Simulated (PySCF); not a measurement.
Calculation: PySCF 2.14.0 with PBE-D3(BJ)/def2-TZVP // B3LYP-D3(BJ)/def2-TZVP. All species are isolated molecules in the gas phase. One relaxed conformer stands for a flexible species; it need not be the lowest. Delta-SCF ions had no search for a lower state. Excitations are Tamm–Dancoff values on a coarser integration grid. The basis has no diffuse functions, so Rydberg states are missing or too high.

Reference species (SMILES): `C=[SiH]CO` (C–Si–C–O torsion -4°, Si–C–O–H torsion -49°) (neutral, multiplicity 1).

```yaml
vertical ionisation energy (Delta-SCF): 8.52 eV
HOMO–LUMO gap: 3.73 eV
LUMO: -1.77 eV
brightest of the four lowest singlets (TDA): 5.59 eV
```

Changed species: `CC(O)=[SiH2]` (Si–C–O–H torsion 17°).

Question: Give the shifts of the vertical ionisation energy (Delta-SCF), HOMO–LUMO gap, LUMO and brightest of the four lowest singlets (TDA).

Answer: the vertical ionisation energy (Delta-SCF) drops by 0.84 eV, to 7.68 eV; the HOMO–LUMO gap drops by 1.14 eV, to 2.59 eV; the LUMO decreases by 0.41 eV, to -2.18 eV; the brightest of the four lowest singlets (TDA) falls by 0.75 eV, to 4.84 eV.
